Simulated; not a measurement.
Values are calculated unless marked as measured or tabulated.
Orbital eigenvalues (eV) of the nobelium ion No73+, [Ar] 3d10 4s1, at several levels of relativity; Dirac values are averaged over j with weights 2j + 1. Spin-unpolarised spherical Kohn-Sham, PBE, point nucleus unless stated (finite: rms radius 5.8989 fm), a radial shooting solver on a logarithmic mesh with Libxc functionals. A level marked "c x" has the speed of light scaled by that factor.

shell	non-rel.	scalar-rel.	scalar-rel., finite nucleus	Dirac	change of magnitude, last against first (%)
1s	-129460	-155630	-155090	-155190	+19.88
2s	-26923	-34360	-34257	-34245	+27.20
2p	-26308	-28302	-28304	-28941	+10.01
3s	-10316	-12409	-12383	-12381	+20.02
3p	-10026	-10739	-10740	-10894	+8.65
3d	-9502.0	-9599.4	-9600.0	-9589.4	+0.92
4s	-5399.2	-6205.3	-6196.0	-6196.2	+14.76

Run times: 4 timed runs behind this took 0.08 to 0.12 s of wall time each, on one thread (processor not recorded).
